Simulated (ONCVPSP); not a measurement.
**U (Z = 92), ONCV: configuration errors across variants**

| Quantity | Value |
| --- | --- |
| Element | uranium |
| Generator | ONCVPSP 4.0.1 |
| Type | optimised norm-conserving Vanderbilt (ONCV) |
| Functional | LDA (Perdew-Zunger) |
| Relativity | scalar-relativistic |
| Frozen core | [Xe] 4f14 5d10 |
| Valence charge | 14 |
| Reference configuration | 5f3 6s2 6p6 6d1 7s2 |
| Partial waves | 6s+7s: rc 2.60 bohr, ncon 5, nbas 8, qcut 5 1/bohr, 2 projectors; 6p: rc 2.55 bohr, ncon 3, nbas 7, qcut 6 1/bohr, 2 projectors, debl 0.6 Ha; 6d: rc 4.00 bohr, ncon 4, nbas 8, qcut 3.2 1/bohr, 2 projectors, debl 0.8 Ha; 5f: rc 2.05 bohr, ncon 5, nbas 9, qcut 9.8 1/bohr, 2 projectors, debl 1.4 Ha |
| Local potential | polynomial inside 1.35 bohr (lpopt 5, dvloc0 0 Ha) |
| Core correction | Teter function, fcfact 3.5, rcfact 1.3 |

In the p channel the program set the typed energies aside and used -0.859, 0.250 Ha.

All-electron excitation energies from the reference (eV): (1) 5f3 6s2 6p6 6d1 7s1 6.931; (2) 5f3 6s2 6p6 6d1 7s0 19.277; (3) 5f3 6s2 6p6 6d1 7s0 7p1 11.052.

A true bound ghost makes a file unfit for plane-wave use even where its test errors are small: the radial tests pick states by their node count and pass the ghost by.

Errors AE − PS in meV (a dash: test not solved or not reliable):

```csv
change,(1),(2),(3),bound ghosts,GHOST(+) flags above zero
base,-4.6,-15,-8.8,s,"p, d"
"local potential polynomial inside 1.35 bohr (lpopt 5, dvloc0 -1.5 Ha)",-4.7,-16,-9.1,"s, d",p
"local potential polynomial inside 1.35 bohr (lpopt 5, dvloc0 2 Ha)",-4.9,-17,-10,s,"p, d"
"local potential polynomial inside 1.35 bohr (lpopt 5, dvloc0 3 Ha)",-4.5,-15,-8.7,s,"p, d"
"local potential polynomial inside 1.35 bohr (lpopt 5, dvloc0 5 Ha)",-4.5,-15,-9.0,none,"s, p, d"
"local potential polynomial inside 1.35 bohr (lpopt 5, dvloc0 7.5 Ha)",-4.6,-15,-8.9,none,s
```

(1) Give the same row for: local potential polynomial inside 1.35 bohr (lpopt 5, dvloc0 9.5 Ha).

Results:

(1) -4.6, -15, -8.9; bound ghosts: none; GHOST(+) flags above zero: s.

Timing: 7 timed runs behind this took 4.4 to 4.5 s of wall time each (median 4.4 s), on one thread (processor not recorded).
